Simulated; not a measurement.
The numbers below are computed, except where a source is named.
Mc, 115 electrons, occupied as [Rn] 5f14 6d10 7s2 7p3 (a chosen configuration; the ground configuration is not known). Level of theory: non-relativistic Kohn-Sham, PBE, spin-polarised, spherical densities, point nucleus; open shells are filled with parallel spins first (spin-orbit coupling, left out, can overturn this in heavy ions); relativity is left out, which matters for an element this heavy (a radial shooting solver on a logarithmic mesh with Libxc functionals).

Normalised radial functions P(r) = r R(r), r in bohr:

r,6d up,6d down
0.002198,0.0001,0.0001
0.003027,0.0003,0.0003
0.004168,0.0008,0.0008
0.005787,0.0020,0.0020
0.007969,0.0048,0.0048
0.01097,0.0112,0.0113
0.01511,0.0250,0.0251
0.02098,0.0533,0.0536
0.02889,0.1026,0.1032
0.03979,0.1745,0.1755
0.05523,0.2481,0.2495
0.07606,0.2523,0.2538
0.1047,0.1036,0.1042
0.1454,-0.1894,-0.1905
0.2002,-0.3565,-0.3586
0.2758,-0.1040,-0.1046
0.3828,0.4008,0.4032
0.5272,0.4464,0.4489
0.726,-0.1797,-0.1811
1.008,-0.8547,-0.8598
1.388,-0.9496,-0.9539
1.911,-0.6094,-0.6061
2.653,-0.2474,-0.2378
3.654,-0.0644,-0.0590
5.032,-0.0092,-0.0082
6.985,-0.0006,-0.0005
9.619,0.0000,0.0000

6d up: eigenvalue -28.189 eV, 3 radial nodes at r = 0.119, 0.295, 0.674 bohr, <r> = 1.42 bohr, 90 % of the charge inside 2.09 bohr. 6d down: eigenvalue -27.950 eV, 3 radial nodes at r = 0.119, 0.295, 0.674 bohr, <r> = 1.41 bohr, 90 % of the charge inside 2.06 bohr.

The calculation behind this needed 0.37 s of wall time on one thread (processor not recorded).
